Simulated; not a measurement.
Isolated molecules relaxed with PBE0-D4/def2-TZVP; ΔE leaves out vibrations. CBS: MP2 limit from def2 TZ/QZ plus the TZ coupled-cluster correction, frozen cores. Functionals use def2-TZVPP. Each species was taken in one conformer, which may not be the lowest.

Consider the ligand exchange at the Si–C bond: `BOC(=C)[SiH3]` + `C=NCO` → `C=NCO[SiH3]` + `BOC=C`.

```csv
level,ΔE (eV)
ωB97X-V,-1.03
PBE,-0.92
```

Question: What does CCSD(T)/CBS give? (An estimate is asked.)

Answer: Computed: -1.01 eV. The listed levels differ from it by -0.02, 0.09 eV.

Largest T1 diagnostic among the species: 0.014.

In def2-TZVPP, CCSD(T) changes the Hartree–Fock value by +0.25 eV (the triples alone add +0.04 eV) and MP2 changes it by +0.22 eV. The D4 term adds +0.04 eV with B3LYP and +0.02 eV with PBE0; it sums over pairs of atoms, weighted by their polarisabilities, and B3LYP, whose exchange is more repulsive, gets the larger term.

B3LYP here is the variant with VWN-RPA as its local correlation; programs differ in this.

CCSD(T)/CBS has its own doubt, a few kJ/mol and more with outer-core shells, so smaller differences from it don't rank the levels.

Wall times of runs on species here (9 to 12 atoms): PBE0-D4/def2-TZVPP single point (4 runs), 0.9 to 2.8 s each; CCSD(T)/def2-TZVPP single point (4 runs), 11 s to 2.4 min each. They ran on 2 to 4 threads of various AMD EPYC and Arm Neoverse processors (where recorded). Some hosts were shared, so the times are rough. The program was a development build.
